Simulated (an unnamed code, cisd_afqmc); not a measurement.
Species: HBO, charge 0, singlet. HBO (SMILES O=B).
wB97X-D3(BJ)/def2-SVP geometry:
```xyz
3

B      0.0000     0.0000    -0.6016
O      0.0000     0.0000     0.5993
H      0.0000     0.0000    -1.7868
```

Total energies in cc-pVTZ, 10 correlated electrons, 2 frozen orbitals. UHF or UKS for unpaired electrons; spin-orbit terms are left out. Cores are frozen in correlated methods. No relativity. The Monte Carlo rows (phaseless AFQMC, CISD trial, step 0.005/hartree) carry one-sigma bars that omit the constraint's bias. Outlying blocks are dropped, and bars are widened where a walk drifts. Over all cases where full CI ran beside it in this data, AFQMC minus full CI had a median of +0.1 mEh and passed +0.4 mEh in a tenth of the cases.

| method | program | energy (Eh) | minus AFQMC/CISD (mEh) |
|---|---|---|---|
| HF | unnamed code | -100.20402 | 349.3 ± 0.2 |
| MP2 | unnamed code | -100.53489 | 18.4 ± 0.2 |
| CCSD | unnamed code | -100.53823 | 15.1 ± 0.2 |
| CCSD(T) | unnamed code | -100.55285 | 0.5 ± 0.2 |
| AFQMC/CISD | cisd_afqmc | -100.5533 ± 0.0002 | 0.0 |

The unnamed code is a program for electronic structure.
